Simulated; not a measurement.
Reactions of B₂FH₆NSi, SMILES `BN(B)[SiH2]F`.

Isolated molecules relaxed with PBE0-D4/def2-TZVP; ΔE leaves out vibrations. CCSD(T)/CBS is the MP2 limit (def2-TZVPP, def2-QZVPP) plus CCSD(T) − MP2 in def2-TZVPP, frozen cores. This one scheme is used for every species. Functionals use def2-TZVPP. B3LYP here is the variant with VWN-RPA as its local correlation; programs differ in this. Elements past krypton have def2 core potentials. For Sn outer-core shells are correlated without core-valence functions, which leaves a few kJ/mol of doubt a bond. One conformer a species, not always the lowest.

```
                                                                      reaction  PBE-D4 (eV)  B3LYP-D4 (eV)
                 `BN(B)[SiH2]F` + `CC(O)[SiH3]` → `BOC(C)[SiH3]` + `BN[SiH2]F`        -0.72          -0.71
                         `BN(B)[SiH2]F` + `OB(S)Cl` → `BSB(O)Cl` + `BN[SiH2]F`         0.03           0.14
                       `BN(B)[SiH2]F` + `O[SiH2]F` → `BO[SiH2]F` + `BN[SiH2]F`        -0.47          -0.51
                   `BN(B)[SiH2]F` + `N[SiH](O)O` → `O[SiH](O)N[SiH2]F` + `BNB`        -0.42          -0.42
                           `BN(B)[SiH2]F` + `OC(O)F` → `OC(F)O[SiH2]F` + `BNB`        -0.68          -0.74
                    `BN(B)[SiH2]F` + `[AlH2][SH]` → `F[SiH2][S][AlH2]` + `BNB`        -0.40          -0.30
                   `BN(B)[SiH2]F` + `O[SiH](F)F` → `F[SiH2]O[SiH](F)F` + `BNB`        -0.81          -0.91
                     `BN(B)[SiH2]F` + `N[SiH2]CO` → `BN[SiH2]CO` + `BN[SiH2]F`        -0.53          -0.51
`BN(B)[SiH2]F` + `[CH3][SnH2][SiH3]` → `[BH2][SnH]([CH3])[SiH3]` + `BN[SiH2]F`         0.95           1.04
                                             `BN(B)[SiH2]F` → `BNB` + `F[SiH]`         2.41           2.45
```

(1) Give the CCSD(T)/CBS values in the same order. (An estimate is asked.)

Largest T1 diagnostic: 0.015, for `F[SiH]`.

Answers

(1) Computed: -0.64, 0.14, -0.45, -0.36, -0.67, -0.27, -0.85, -0.47, 1.00, 2.58 eV.

Wall times of runs on species here (3 to 14 atoms): PBE-D4/def2-TZVPP single point (22 runs), 0.45 to 14 s each on 2 to 4 threads, plus one NVIDIA H100 GPU for one of the runs; PBE0-D4/def2-TZVP vibrational analysis (17 runs), 3.7 s to 3.1 min each on 2 to 4 threads. They ran on various AMD EPYC, Arm Neoverse and Intel Xeon processors (where recorded). Some hosts and some GPUs were shared with other jobs. The program was a development build.
